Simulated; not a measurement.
Results of a calculation; reference values are marked as such.
Correlation energies from several functionals, in hartree. Species: Re+ [Xe] 4f14 5d5 6s1; S15+ 1s1; Cn [Rn] 5f14 6d10 7s2; Cd [Kr] 4d10 5s2; Og [Rn] 5f14 6d10 7s2 7p6. Code: a radial shooting solver on a logarithmic mesh with Libxc functionals. Model: non-relativistic Kohn-Sham, LDA (Slater exchange, Perdew-Wang correlation), spin-polarised, spherical densities, point nucleus. Every spin shell is full or empty, so the densities are truly spherical. Functionals are evaluated on that one density, not self-consistently.

| functional | Re+ | S15+ | Cn | Cd | Og |
|---|---|---|---|---|---|
| PW92 | -7.6094 | -0.056405 | -12.205 | -4.5507 | -12.886 |
| Chachiyo | -7.5212 | -0.056034 | -12.085 | -4.4895 | -12.761 |
| PBE | -4.4445 | -0.0061069 | -7.4196 | -2.5332 | -7.8570 |
| PBEsol | -4.9831 | -0.0087027 | -8.2423 | -2.8702 | -8.7228 |
| LYP | -3.9434 | 0 | -6.2583 | -2.4253 | -6.5815 |
| AM05 | -7.1661 | -0.049184 | -11.581 | -4.2347 | -12.236 |
| OP (B88) | -3.8564 | 0 | -6.1751 | -2.3505 | -6.4985 |
| B95 | -5.5020 | 0 | -9.2866 | -3.0771 | -9.8551 |

Time and hardware: 5 timed runs behind this took 0.07 to 0.43 s of wall time each (median 0.31 s), on one thread (processor not recorded).
